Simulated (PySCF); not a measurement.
Compound: MoCpCl2(NH3), C5H8Cl2MoN (quartet state).
Structure used (PBE0-D3(BJ)/def2-SVP), in Å, numbered top down from 1:
```
atom  x, y, z in Å
Mo1    0.046    0.257   -0.633
C2    -0.418   -0.519    1.511
C3    -0.818    0.841    1.446
C4     0.348    1.626    1.207
C5     1.461    0.746    1.137
C6     0.996   -0.583    1.331
H7    -1.079   -1.369    1.685
H8    -1.834    1.220    1.539
H9     0.379    2.707    1.080
H10    2.490    1.035    0.929
H11    1.611   -1.481    1.339
Cl12   1.782    0.206   -2.253
Cl13  -1.411    1.608   -1.932
N14   -0.804   -1.399   -1.889
H15   -0.613   -1.064   -2.837
H16   -1.813   -1.523   -1.806
H17   -0.352   -2.309   -1.794
```

Computed, not measured: PBE0-D3(BJ)/def2-SVP geometry optimisation, gas phase, def2 core potentials past Kr (PySCF).

Take the most abundant isotopes and a rigid rotor. The values belong to one conformer.

(1) Give the principal moments of inertia and the rotational constants in GHz.

(2) Classify the top.

(3) What does the inertial defect say?

(4) Give the other two planar moments, Paa and Pbb, and the rms extents of the mass along the axes.

(5) List the rotational levels J(Ka,Kc) to J = 4 (MHz).

(6) Predict some low-J microwave lines.

(7) Estimate the classical rotational partition function at 50 K, 200 K and 500 K.

Answers

(1) Ia = 422.18, Ib = 581.82, Ic = 706.09 u·Å²; 505379 MHz·u·Å²/I gives 1197, 868.6 and 715.7 MHz, that is A = 1.1971, B = 0.8686, C = 0.7157 GHz.

(2) An asymmetric top. Ray's parameter κ = (2B − A − C)/(A − C) = -0.365; −1 is the prolate and +1 the oblate limit.

(3) Not planar: Δ = Ic − Ia − Ib = -297.91 u·Å². For a rigid frame Δ = −2 Σ m c², so Σ m c² = 148.96 u·Å² lies off the ab plane: 28.91 from hydrogen and 120.04 from heavier atoms. The atom farthest from that plane is 2.63 Å away.

(4) Paa = Σ m a² = (Ib + Ic − Ia)/2 = 432.86 and Pbb = Σ m b² = (Ia + Ic − Ib)/2 = 273.23 u·Å². With the mass M = 249.91 u, the rms extents √(P/M) along a, b and c are 1.32, 1.05, 0.77 Å.

(5) Above 0(0,0):
J = 1: 1(0,1) 1584, 1(1,1) 1913, 1(1,0) 2066
J = 2: 2(0,2) 4711, 2(1,2) 4929, 2(1,1) 5387, 2(2,1) 6373, 2(2,0) 6415
J = 3: 3(0,3) 9313, 3(1,3) 9429, 3(1,2) 10339, 3(2,2) 11126, 3(2,1) 11319, 3(3,1) 13174, 3(3,0) 13181
J = 4: 4(0,4) 15342, 4(1,4) 15394, 4(1,3) 16872, 4(2,3) 17430, 4(2,2) 17930, 4(3,2) 19577, 4(3,1) 19628, 4(4,1) 22355, 4(4,0) 22356

(6) The dipole components are |μa| = 3.27 D, |μb| = 0.03 D, |μc| = 5.42 D. The squared components, which scale the intensities, stand as 0.36 : 0.00 : 1.00 (a : b : c). Some lines, for components of 0.1 D or more:

| type | branch | J(Ka,Kc) | MHz | lower level (cm⁻¹) |
| --- | --- | --- | --- | --- |
| c | Q | 1(1,1) ← 1(0,1) | 328 | 0.053 |
| a | Q | 2(1,1) ← 2(1,2) | 459 | 0.164 |
| a | Q | 4(2,2) ← 4(2,3) | 500 | 0.581 |
| a | Q | 4(1,3) ← 4(1,4) | 1478 | 0.513 |
| c | Q | 3(3,1) ← 3(2,1) | 1855 | 0.378 |
| c | R | 1(1,0) ← 0(0,0) | 2066 | 0.000 |
| a | R | 2(1,2) ← 1(1,1) | 3016 | 0.064 |
| a | R | 2(0,2) ← 1(0,1) | 3127 | 0.053 |
| c | R | 2(1,1) ← 1(0,1) | 3803 | 0.053 |
| c | R | 2(2,0) ← 1(1,0) | 4349 | 0.069 |
| c | R | 2(2,1) ← 1(1,1) | 4460 | 0.064 |
| a | R | 3(1,3) ← 2(1,2) | 4500 | 0.164 |
| a | R | 3(0,3) ← 2(0,2) | 4602 | 0.157 |
| a | R | 3(2,1) ← 2(2,0) | 4904 | 0.214 |
| a | R | 3(1,2) ← 2(1,1) | 4951 | 0.180 |
| c | R | 3(1,2) ← 2(0,2) | 5628 | 0.157 |
| c | R | 3(2,1) ← 2(1,1) | 5932 | 0.180 |
| c | R | 3(2,2) ← 2(1,2) | 6197 | 0.164 |
| a | R | 4(2,3) ← 3(2,2) | 6304 | 0.371 |
| a | R | 4(3,2) ← 3(3,1) | 6404 | 0.439 |
| a | R | 4(3,1) ← 3(3,0) | 6447 | 0.440 |
| a | R | 4(1,3) ← 3(1,2) | 6534 | 0.345 |
| c | R | 4(3,1) ← 3(2,1) | 8309 | 0.378 |

(7) Point group C1, symmetry number σ = 1; q = (√π/σ)·√((kT/h)³/(ABC)), k/h = 20836.6 MHz/K: 69100 at 50 K, 553000 at 200 K, 2180000 at 500 K.

For this open shell read J as N, the rotation without spin; fine and hyperfine splittings come on top. PBE0-D3(BJ)/def2-SVP frequencies: not computed here. ⟨S²⟩ = 3.769 (exact for a quartet: 3.75). Constants of a rigid frame at the computed geometry: no zero-point averaging, no centrifugal distortion. A rigid rotor knows nothing of internal rotation, which can split or shift real lines. Quadrupole hyperfine structure (14N, 35Cl) is left out.

Time and hardware: the PBE0-D3(BJ)/def2-SVP geometry optimisation behind this (17 atoms in its input) took 13 min of wall time on one thread of Arm Neoverse V2, with a peak memory of 1.2 GiB. The host was shared, so the time is rough.
